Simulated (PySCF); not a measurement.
Electronic structure of Am⁷⁶⁺ (americium, charge +76) at the PBEsol level

Configuration: [Ar] 3d1, 2D determinant. Computed with PySCF 2.14 in an even-tempered Gaussian basis (16 s from 26 bohr⁻², ratio 2.5; 13 p from 34 bohr⁻², ratio 2.5; 7 d from 34 bohr⁻², ratio 2.5; 4 f from 120 bohr⁻², ratio 2.7; 3 g from 180 bohr⁻², ratio 2.7), with the spin-free X2C one-electron Hamiltonian (Gaussian nucleus).

- Total energy: -23335.10 hartree
- One-electron energy: -25322.83 hartree
- Hartree (Coulomb) energy: 2251.77 hartree
- Exchange-correlation energy: -264.04 hartree
- ⟨S²⟩: 0.7500
- ⟨L²⟩: 6.000
- Sum of ⟨r⟩: 1.629 bohr
- Sum of ⟨r²⟩: 0.2118 bohr²
- Traceless quadrupole moment −½Σ⟨3z² − r²⟩ along its main axis: 0.00472 e·bohr²

| shell | electrons | mean orbital energy (hartree) | spread (hartree) | rms radius, mean of both spins (bohr) |
| --- | --- | --- | --- | --- |
| 1s α | 1 | -4829.21023 | 0 | 0.0145 |
| 1s β | 1 | -4829.20584 | 0 | 0.0145 |
| 2s α | 1 | -1104.89756 | 0 | 0.0585 |
| 2s β | 1 | -1104.63548 | 0 | 0.0585 |
| 2p α | 3 | -957.48104 | 0.26182 | 0.0554 |
| 2p β | 3 | -957.25613 | 0.47497 | 0.0554 |
| 3s α | 1 | -431.08182 | 0 | 0.143 |
| 3s β | 1 | -430.75395 | 0 | 0.143 |
| 3p α | 3 | -388.96678 | 0.25457 | 0.146 |
| 3p β | 3 | -388.64560 | 0.55344 | 0.146 |
| 3d α | 1 | -357.33038 | 0 | 0.131 |

Spin-orbit coupling, absent here, splits the open shell strongly.

Densities and radii are taken from the X2C orbitals without a picture-change correction, which distorts them close to the nucleus.
